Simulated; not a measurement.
`BBCl` + `CC(C)N` → `BNC(C)C` + `BCl` at 400 K and 1 bar (cleavage of the B–B bond).

Isolated molecules relaxed with PBE0-D4/def2-TZVP; ΔE leaves out vibrations. CBS: MP2 limit from def2 TZ/QZ plus the TZ coupled-cluster correction, frozen cores. This one scheme is used for every species. One conformer a species, not always the lowest.

```
  species  CCSD(T)/CBS energy (Eh)  H − E (kJ/mol)  S (J/(mol·K))
   `BBCl`               -511.15624           107.8          300.8
 `CC(C)N`               -174.28253           345.1          329.2
`BNC(C)C`               -199.71335           382.5          365.0
    `BCl`               -485.78909            70.2          247.0
```

H − E and S are ideal-gas, rigid-rotor, harmonic terms from PBE0-D4/def2-TZVP, for one conformer and one mirror image of each species. 1 Eh = 2625.50 kJ/mol, R = 8.31446 J/(mol·K).

**Question.** By hand: ΔE, ΔH, ΔS and ΔG.

**Answer.** ΔE = (-199.71335) + (-485.78909) − (-511.15624) − (-174.28253) = -0.06367 Eh = -167.2 kJ/mol. Δ(H − E) = 382.5 + 70.2 − 107.8 − 345.1 = -0.2, so ΔH = -167.4 kJ/mol. ΔS = 365.0 + 247.0 − 300.8 − 329.2 = -18.0 J/(mol·K). ΔG = -167.4 − 400 × (-18.0)/1000 = -160.2 kJ/mol.

**Question.** By hand: the equilibrium constant, and the temperature at which ΔG would vanish if ΔH and ΔS stayed fixed.

**Answer.** log₁₀ K = −ΔG/(RT ln 10) = 20.9. ΔG = 0 at ΔH/ΔS = 9300 K, far beyond where these terms or the molecules hold.

ΔH outweighs TΔS. A doubt of 5 kJ/mol in ΔE shifts log₁₀ K by 0.7 here. Other conformers and mirror images would add mixing entropy, several J/(mol·K) or more a flexible species. These are equilibria of isolated gas molecules and say nothing of rates. Largest T1 diagnostic: 0.012 (customary marks: 0.02 for closed shells, 0.045 for open ones).

Wall times of runs on species here (4 to 15 atoms): PBE0-D4/def2-TZVP relaxation (4 runs), 3.1 to 14 s each; PBE0-D4/def2-TZVP vibrational analysis (4 runs), 3.1 s to 2.9 min each. They ran on 2 to 4 threads of Arm Neoverse V1 or Arm Neoverse V2 (where recorded). Some hosts were shared, and the program was a development build.
